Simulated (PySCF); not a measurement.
A mixed set of molecules.

All values: CAM-B3LYP/def2-SVPD (PySCF) at GFN2-xTB geometries, gas phase, one conformer each. Core orbitals are frozen in the response; Δα² is half the sum of the squared differences of the principal polarisabilities.

Question: Rank by dipole moment, lowest first.
A. `p1ccpcc1[SiH3]`
B. `[CH:1]#[C:2][c:3]1[n:4][o:5][c:6]([CH2:7][OH:8])[n:9]1` with O5–C6–C7–O8 -163°, C6–C7–O8–H -35°
C. `[F:1][SiH2:2][Si@:3]1([F:4])[O:5][SiH2:6][SiH2:7]1` with F1–Si2–Si3–F4 -95°
D. `Cc1cpccn1`
E. `[CH3:1][CH:2]([CH3:3])[P@@H:4](=[O:5])[CH2:6][C:7]#[N:8]` with C1–C2–P4–O5 61°, C2–P4–C6–C7 46°

Answer: A (0.34 D), D (0.67 D), E (0.89 D), B (1.12 D), C (2.37 D).

Question: Rank by HOMO energy, lowest first.
A. `CC(C)[P@@H](=O)CC#N`
B. `C#Cc1noc(CO)n1`
C. `F[SiH2][Si@]1(F)O[SiH2][SiH2]1`
D. `FC(F)(F)c1csc(=S)s1`
E. `p1cc(C)ncc1`

Answer: A (-9.60 eV), B (-9.44 eV), C (-9.04 eV), E (-8.73 eV), D (-8.09 eV).

All values together:

| SMILES | formula | μ (D) | HOMO (eV) | LUMO (eV) | α (Å³) | Δα (Å³) | electrons | α per electron (Å³) |
| --- | --- | --- | --- | --- | --- | --- | --- | --- |
| [SiH3]c1cpccp1 | C4H6P2Si | 0.34 | -8.10 | -1.40 | 18.27 | 10.28 | 74 | 0.247 |
| F[SiH2][Si@]1(F)O[SiH2][SiH2]1 | F2H6OSi4 | 2.37 | -9.04 | -0.95 | 16.40 | 5.85 | 88 | 0.186 |
| FC(F)(F)c1csc(=S)s1 | C4HF3S3 | 2.45 | -8.09 | -1.46 | 16.34 | 10.94 | 100 | 0.163 |
| C#Cc1noc(CO)n1 | C5H4N2O2 | 1.12 | -9.44 | -0.52 | 11.43 | 8.53 | 64 | 0.179 |
| CC(C)[P@@H](=O)CC#N | C5H10NOP | 0.89 | -9.60 | 0.90 | 12.95 | 2.45 | 70 | 0.185 |
| Cc1cpccn1 | C5H6NP | 0.67 | -8.73 | -0.87 | 12.87 | 7.04 | 58 | 0.222 |

Conformers: `[F:1][SiH2:2][Si@:3]1([F:4])[O:5][SiH2:6][SiH2:7]1` with F1–Si2–Si3–F4 -95°; `[CH:1]#[C:2][c:3]1[n:4][o:5][c:6]([CH2:7][OH:8])[n:9]1` with O5–C6–C7–O8 -163°, C6–C7–O8–H -35°; `[CH3:1][CH:2]([CH3:3])[P@@H:4](=[O:5])[CH2:6][C:7]#[N:8]` with C1–C2–P4–O5 61°, C2–P4–C6–C7 46°.

Question: How closely does the mean polarisability follow the number of electrons in this set?

Answer: The correlation coefficient is 0.65; α per electron runs from 0.163 to 0.247 Å³.

Time and hardware: 6 timed runs behind this (TDDFT CAM-B3LYP/def2-SVPD; inputs of 11 to 18 atoms) needed 27 to 91 s of wall time each (median 56 s), on one thread of various Arm Neoverse and Intel Xeon processors (where recorded). Some hosts were shared, so the times are rough.
